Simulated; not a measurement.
Ho52+, 15 electrons, occupied as [Ne] 3s2 3p3 (the NIST ground configuration). Method: scalar-relativistic Kohn-Sham, PBE, spin-polarised, spherical densities, point nucleus; open shells are filled with parallel spins first (spin-orbit coupling, left out, can overturn this in heavy ions); computed with a radial shooting solver on a logarithmic mesh with Libxc functionals.

Local quantities along the radius. ELF = 1/(1 + alpha^2) is the electron localisation function; alpha = (tau - tau_W)/tau_unif compares the Pauli kinetic energy density with that of the uniform gas (summed over spins). tau is taken from the large components.

```
   r/bohr * ELF (the largest magnitude, 1, reaches the edge; | marks zero)
 0.001037 |                                                      *
 0.001287 |                                                      *
 0.001598 |                                                      *
 0.001983 |                                                      *
 0.002461 |                                                      *
 0.003055 |                                                      *
 0.003791 |                                                      *
 0.004705 |                                                      *
 0.005839 |                                                      *
 0.007247 |                                                      *
 0.008995 |                                                     *
  0.01116 |                                                     *
  0.01385 |                                                  *
   0.0172 |                                            *
  0.02134 |                               *
  0.02649 |                   *
  0.03287 |                 *
   0.0408 |                         *
  0.05063 |                                     *
  0.06284 |                                            *
  0.07799 |                                            *
   0.0968 |                                 *
   0.1201 |           *
   0.1491 |            *
   0.1851 |                                     *
   0.2297 |                                                *
    0.285 |                                               *
   0.3538 |                                  *
   0.4391 |       *
   0.5449 *
   0.6763 *
```

On this mesh the ELF has minima near r = 0.029, 0.13 bohr, which separate the shells, and maxima near 0.070 (0.84), 0.25 (0.90).

Time and hardware: the calculation behind this needed 0.17 s of wall time on one thread of Arm Neoverse N1. The host was shared with other jobs, which can slow a run.
